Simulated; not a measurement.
The tungsten ion W+, configuration [Xe] 4f14 5d3.5 6s1 6d0.5 (fractional occupations, a model configuration). All-electron calculation, Dirac Kohn-Sham, LDA (Slater exchange, VWN5 correlation), spin-unpolarised, spherical densities, finite nucleus; open shells fill j = l - 1/2 first; Fermi nuclear charge, rms radius 5.3658 fm. Program: a radial shooting solver on a logarithmic mesh with Libxc functionals.

Radial electron density D(r) = 4 pi r^2 rho(r):

r (bohr),D(r) (e/bohr)
0.003014,37.31
0.004184,54.52
0.005808,74.57
0.008062,93.30
0.01128,104.3
0.01566,102.3
0.02174,93.95
0.03018,97.53
0.0419,120.9
0.05863,135.0
0.08138,114.9
0.113,107.2
0.1568,124.1
0.2195,90.83
0.3047,63.93
0.4229,75.75
0.5871,50.73
0.8215,23.57
1.14,14.22
1.583,6.747
2.198,2.472
3.075,0.8603
4.269,0.2435
5.926,0.1068
8.227,0.05966
11.51,0.01205
15.98,0.0005671

D(r) has 4 maxima, at r = 0.0126, 0.0563, 0.157, 0.416 bohr, and minima at 0.0243, 0.102, 0.295 bohr, inside which lie 2.01, 11.12, 29.89 electrons.

Time and hardware: the run behind this took 0.25 s of wall time on one thread (processor not recorded).
